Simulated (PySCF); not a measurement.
# Rn⁸⁰⁺: ionisation energy

Rn⁸⁰⁺ [He] 2s2 2p2 (3P) → Rn⁸¹⁺ [He] 2s2 2p1 (2P), as a difference of total energies. Calculation: PySCF 2.14, in an uncontracted even-tempered set (18 s from 65 bohr⁻², ratio 2.2; 13 p from 84 bohr⁻², ratio 2.2; 5 d from 310 bohr⁻², ratio 2.4; 5 f from 460 bohr⁻², ratio 2.4; 4 g from 700 bohr⁻², ratio 2.4); the spin-free X2C one-electron Hamiltonian (Gaussian nucleus). Correlated levels: nothing frozen; virtual orbitals above 40 to 60 times the deepest correlated orbital energy dropped. The calculations carry no spin-orbit coupling.

```csv
method,ionisation energy (eV)
UHF,24354.2
LDA,24343.5
PBE,24351.3
PBE0,24352.3
r2SCAN,24359.3
B2PLYP,24354.4
B97-3,24350.5
MP2 (all electrons),24354.6
SCS-MP2 (all electrons),24354.2
```

Spin-orbit coupling is strong in these open shells (close to jj coupling). The scalar numbers leave it out and a first-order estimate fails, so it can dominate the gap to the real levels.

For this ion Breit and QED terms and the two-electron picture change, all absent here, outweigh the differences among the correlated methods.

For comparison: 26310 ± 150 eV (theoretical estimate listed by NIST; NIST Atomic Spectra Database, ionization energies).
